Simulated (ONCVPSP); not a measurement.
# radium: one change to an ONCV potential, before and after

- Element: Ra (Z = 88)
- Generator: ONCVPSP 4.0.1
- Type: optimised norm-conserving Vanderbilt (ONCV)
- Functional: PW91
- Relativity: scalar-relativistic
- Frozen core: [Xe] 4f14 5d10
- Valence charge: 10
- Reference configuration: 6s2 6p6 7s2
- Partial waves: 6s+7s: rc 2.45 bohr, ncon 4, nbas 8, qcut 3.7 1/bohr, 2 projectors; 6p: rc 2.35 bohr, ncon 4, nbas 7, qcut 3.2 1/bohr, 3 projectors, debl 2 Ha; d scattering state at 0.11 Ha: rc 1.95 bohr, ncon 4, nbas 8, qcut 5.4 1/bohr, 2 projectors, debl 2.6 Ha
- Local potential: polynomial inside 1.60 bohr (lpopt 5, dvloc0 6 Ha)
- Core correction: none

All-electron outer shells of the reference configuration (PW91, scalar-relativistic, ld1.x):

```csv
shell,level (eV),outermost node (bohr),outermost maximum (bohr)
6s,-35.03,0.86,1.53
6p,-16.62,0.98,1.84
7s,-3.32,2.00,4.10
```

Change: p: qcut 3.8.

Cutoffs: the cutoffs (Ha) at which the residual kinetic energy of the hardest occupied pseudo-wave falls to 1 and 0.1 mHa per electron; they do not see the model core or the augmentation charge, which bear on the density cutoff. Errors are all-electron minus pseudo energies relative to the spin-unpolarised reference configuration.

Task: How do hardness, ghosts and transferability respond?

Result: The potential gets softer (19 Ha and 26 Ha → 8.8 Ha and 25 Ha); both files keep a bound ghost (d); the errors of the 4 common tests hardly move.

| quantity | base | changed |
| --- | --- | --- |
| cutoff, loose | 19 Ha | 8.8 Ha |
| cutoff, tight | 26 Ha | 25 Ha |
| loose cutoff by channel | s 6.5 Ha, p 19 Ha | s 6.5 Ha, p 8.8 Ha |
| bound ghosts | d | d |
| GHOST(+) flags under 300 eV | s at 77.7 eV | s at 77.7 eV |
| error for 6s2 6p6 7s1, meV [ΔE 5.48 eV] | -0.9 | -1.0 |
| error for 6s2 6p6 7s0, meV [ΔE 15.67 eV] | -2.0 | -2.0 |
| error for 6s2 6p6 7s1.5, meV [ΔE 2.19 eV] | -0.4 | -0.4 |
| error for 6s2 6p6 7s1 7p1, meV [ΔE 2.36 eV] | +0.2 | +0.2 |
| s: phases at 2.48 bohr within 0.05 rad from the reference energy up to (Ha; the scan ends near 5) | 2.6 | 2.6 |
| p: phases at 2.38 bohr within 0.05 rad from the reference energy up to (Ha; the scan ends near 5) | to the end of the scan | to the end of the scan |
| d: phases at 1.98 bohr within 0.05 rad from the reference energy up to (Ha; the scan ends near 5) | to the end of the scan | to the end of the scan |

Base: The cutoffs count occupied waves only; projector 2 of the d channel, the hardest unoccupied one, needs 74 Ha at the loose tolerance. Changed file: The cutoffs count occupied waves only; projector 2 of the d channel, the hardest unoccupied one, needs 74 Ha at the loose tolerance. A true bound ghost makes a file unfit for plane-wave use even where its test errors are small: the radial tests pick states by their node count and pass the ghost by.

Run times: two timed runs behind this needed 6.7 s of wall time each, on one thread (processor not recorded).
